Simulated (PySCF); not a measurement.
# Telling isomers of CH$_{12}$OSi$_{4}$ apart by NMR

Theory: geometry: GFN2-xTB, σ from GIAO-PBE0/pcSseg-1, in PySCF 2.14 (non-relativistic, a single conformation, rapidly exchanging positions averaged, no solvent model).

δ = σ(ref) − σ, references computed at the same level: TMS for 1H (σ = 31.72 ppm) and 13C (σ = 186.93 ppm). Where no couplings were computed, multiplicities follow the n + 1 count of equivalent neighbours, and m marks all less simple cases (inequivalent or close neighbours, rings, F or P nearby). Shifts are as computed. Against solution values, carbons near 30 ppm lie about +3 ppm off and those near 130 ppm about +5 ppm. Of 1211 compounds with measured shifts, 218 miss one by over three times the rms of a fit or turn the order of signals round; such compounds aren't used in these exercises. OH and NH positions are gas-phase values without hydrogen bonding to other molecules.

(1) Tabulate the signals of `CO[SiH2][SiH]([SiH3])[SiH3]`, `C[Si]([SiH3])([SiH3])[SiH2]O`, `[SiH3]C[SiH2]O[SiH2][SiH3]`, `CO[Si@@H]([SiH3])[SiH2][SiH3]` and their relative energies.

(2) What is the quickest way to tell C[Si]([SiH3])([SiH3])[SiH2]O from CO[Si@@H]([SiH3])[SiH2][SiH3]?

(3) What is the quickest way to tell [SiH3]C[SiH2]O[SiH2][SiH3] from CO[Si@@H]([SiH3])[SiH2][SiH3]?

(4) What is the quickest way to tell CO[SiH2][SiH]([SiH3])[SiH3] from CO[Si@@H]([SiH3])[SiH2][SiH3]?

Results:

(1) 
```tsv
SMILES	carbon types	δC	δH	E rel. (kcal/mol)
CO[SiH2][SiH]([SiH3])[SiH3]	1×CH3	56.7	5.38 (d, 2H), 3.67 (s, 3H), 3.64 (d, 6H), 2.91 (m, 1H)	33.3
C[Si]([SiH3])([SiH3])[SiH2]O	1×CH3	-8.2	5.71 (s, 2H), 3.67 (s, 6H), 0.30 (br s, 1H), 0.10 (s, 3H)	15.9
[SiH3]C[SiH2]O[SiH2][SiH3]	1×CH2	-5.6	5.68 (q, 2H), 5.20 (t, 2H), 4.10 (t, 3H), 3.45 (t, 3H), -0.09 (m, 2H)	0.0
CO[Si@@H]([SiH3])[SiH2][SiH3]	1×CH3	55.5	5.82 (m, 1H), 3.60 (s, 3H), 3.58 (m, 3H), 3.48 (d, 3H), 3.44 (m, 1H), 3.25 (m, 1H)	37.7
```

Energies are electronic energies at PBE0/pcSseg-1 on these geometries, without zero-point or thermal terms, each for the one conformer computed, which needn't be the lowest.

(2) Both give the same number of carbon signals, with the same numbers of each carbon type, so the positions decide. The first has a methyl carbon bonded to Si (CH3) at -8.2 ppm, the second a methyl carbon bonded to O (CH3) at 55.5 ppm.

(3) Both give the same number of carbon signals, but DEPT or the intensities differ. The first has an sp3 CH2 bonded to 2 Si at -5.6 ppm, the second a methyl carbon bonded to O (CH3) at 55.5 ppm.

(4) Both give the same number of carbon signals, with the same numbers of each carbon type, so the positions decide. The first has a methyl carbon bonded to O (CH3) at 56.7 ppm, the second a methyl carbon bonded to O (CH3) at 55.5 ppm. In the proton spectra the most deshielded non-exchanging signals are 5.38 (d, 2H) and 5.82 (m, 1H).

Time and hardware: 4 timed runs behind this (PBE0/pcSseg-1 NMR shielding; inputs of 18 atoms) needed 32 s to 1.9 min of wall time each, on one thread of various Arm Neoverse and Intel Xeon processors. The hosts were shared, so the times are rough.
